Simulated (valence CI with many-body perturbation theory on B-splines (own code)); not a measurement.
Questions on At69+

Method: relativistic CI+MBPT: six valence electrons over a frozen Dirac-Fock core [Ne], radial functions for each j: 9 s, 9 p, 8 d, 6 f, 3 g, 1 h, with the one-electron correlation potential Σ1 (screened to all orders), the two-electron term Σ2, the three-electron term Σ3, Breit, model QED; selected single and double excitations, second order for the rest, scaled by the run's own slope (own B-spline code, finite nucleus).

No measured spectrum was set against this ion. As an estimate, large intervals hold to a few tenths of a per cent, small ones and those within an open d or f shell to about a per cent. Among the levels kept, up to 1100 cm⁻¹ of a level comes from second order outside the variational space, and about a tenth of that is noise between levels of different J, which matters for small intervals.

Levels are named by their leading jj configuration (3d3/2^4 stands for four electrons in 3d with j = 3/2), which in mixed levels can hold well under half, so a name can repeat and another be missing.

Rates and lifetimes use the calculated energies. Strong lines usually hold to 10 to 20 %, long lifetimes can be off by a factor of two.

Task: What is the ground level?

Result: (3s^2 3p1/2^2 3p3/2^2) J=2, composition 68 % 3s²3p⁴ ³P + 32 % 3s²3p⁴ ¹D, g = 1.322.

Task: Among levels below 9410.9 × 10³ cm⁻¹, which E1 lines absorb most strongly from the ground level?

Result: to (3s^2 3p1/2 3p3/2^2 3d3/2) J=2 at 1.220 nm, f = 0.290; to (3s^2 3p1/2 3p3/2^2 3d3/2) J=3 at 1.232 nm, f = 0.273; to (3s^2 3p1/2 3p3/2^2 3d3/2) J=1 at 1.211 nm, f = 0.177.

Task: Name the longest-lived excited levels whose lifetime is computed, and their main decay.

Result: (3s^2 3p1/2^2 3p3/2 3d3/2) J=0 at 2355.6 × 10³ cm⁻¹ lives 304 ms, mostly by M2 to (3s^2 3p1/2^2 3p3/2^2) J=2; (3s^2 3p1/2^2 3p3/2^2) J=0 at 191.59 × 10³ cm⁻¹ lives 53.1 ms, mostly by E2 to (3s^2 3p1/2^2 3p3/2^2) J=2; (3s^2 3p1/2^2 3p3/2 3d5/2) J=4 at 3536.4 × 10³ cm⁻¹ lives 53.7 ns, mostly by M1 to (3s^2 3p1/2^2 3p3/2 3d3/2) J=3.

Task: How well does LS coupling describe the low levels?

Result: Among the lowest 20 levels the leading LS term, summed over configurations, holds 48 % on average. For single configurations the figures are 48 % in LS and 98 % in jj coupling. Terms mix most in the J = 2 level at 6058.8 × 10³ cm⁻¹, where the leading one holds 23 %.

Task: What are the static dipole polarisabilities of the lowest levels?

Result: (3s^2 3p1/2^2 3p3/2^2) J=2 0.00159; (3s^2 3p1/2^2 3p3/2^2) J=0 0.00159 bohr³, of which the core gives 2.33e-05.

Timing: the run behind this took 9.4 min of wall time on one thread of Intel Xeon at 2.3 GHz. The host was shared, so the time is rough.
